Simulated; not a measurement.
The numbers below are computed, except where a source is named.
Problem. Code: a radial shooting solver on a logarithmic mesh with Libxc functionals. Model: scalar-relativistic Kohn-Sham, LB94 model potential, spin-unpolarised, spherical densities, finite nucleus; Fermi nuclear charge, rms radius of each element as measured or else 0.836 A^(1/3) + 0.57 fm. Response by self-consistent Sternheimer equations with the Hartree and adiabatic LDA kernel, the relativistic mass of each level held fixed and spin-orbit coupling left out. For heavy and open-shell atoms this level of theory can miss by tens of per cent. Rank Ni, Se+, Fr, Sg3+, Pr (NIST ground configurations) by static dipole polarisability, largest first.

Solution. Fr 159.1, Pr 156.4, Ni 34.67, Se+ 13.74, Sg3+ 9.537 bohr^3.

Cost: 5 timed runs behind this needed 0.37 to 1 s of wall time each (median 0.75 s), on one thread (processor not recorded).
